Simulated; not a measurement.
Correlation energies from several functionals, in hartree. Species: Ti4+ [Ar]; Ge31+ 1s1. Calculated with a radial shooting solver on a logarithmic mesh with Libxc functionals: non-relativistic Kohn-Sham, exchange-only PBE, spin-polarised, spherical densities, point nucleus. Every spin shell is full or empty, so the densities are truly spherical. Functionals are evaluated on that one density, not self-consistently.

functional	Ti4+	Ge31+
PW92	-1.5852	-0.066492
PZ	-1.5822	-0.067317
PBE	-0.76461	-0.0060382
LYP	-0.81477	0
P86	-0.87685	-0.042536
PW91	-0.84268	-0.011041
AM05	-1.4447	-0.057947
OP (B88)	-0.79783	0
TPSS	-0.76911	0
revTPSS	-0.78389	0
r2SCAN	-0.75664	0
B95	-0.92973	0

Run times: of two timed runs behind this, the shorter took 0.08 s of wall time and the longer 0.2 s, on one thread (processor not recorded).
